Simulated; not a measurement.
Reactions of C₃H₂O₂ (`C#COC=O`).

Gas-phase electronic energies from the program, PBE0-D4/def2-TZVP geometries. CBS: MP2 limit from def2 TZ/QZ plus the TZ coupled-cluster correction, frozen cores. Small cases extrapolate CCSD(T) itself. Open shells (•) are unrestricted, without spin–orbit coupling. For Ge outer-core shells are correlated without core-valence functions, so the limit isn't a true one: a few kJ/mol of doubt a bond, and 10 to 20 or more in all where bonds break to atoms. Scalar relativity is left out up to krypton. One conformer a species, not always the lowest.

Question: Order these by ΔE at CCSD(T)/CBS, lowest first. (Estimate.)
A. `C#COC=O` + `[F][GeH]([F])[Cl]` → `C#[C][Ge]([F])([F])[Cl]` + `O=CO`
B. `C#COC=O` + `COCCO` → `COCCOC=O` + `C#CO`
C. `C#COC=O` + `OBO` → `O=CB(O)O` + `C#CO`
D. `C#COC=O` + H• → `C#CO[C]=O`• + H₂

Answer: A (-138.0 kJ/mol), B (-26.3 kJ/mol), D (-3.1 kJ/mol), C (+5.7 kJ/mol).

Largest T1 diagnostic: 0.021, for `C#CO[C]=O`•.

Extrapolated directly: `C#COC=O` + H• → `C#CO[C]=O`• + H₂.

Wall times of runs on species here: PBE0-D4/def2-TZVP vibrational analysis (7 runs), 0.15 s to 3.4 min each. They ran on 2 to 4 threads of various AMD EPYC, Arm Neoverse and Intel Xeon processors (where recorded). Some shared hosts; development build.
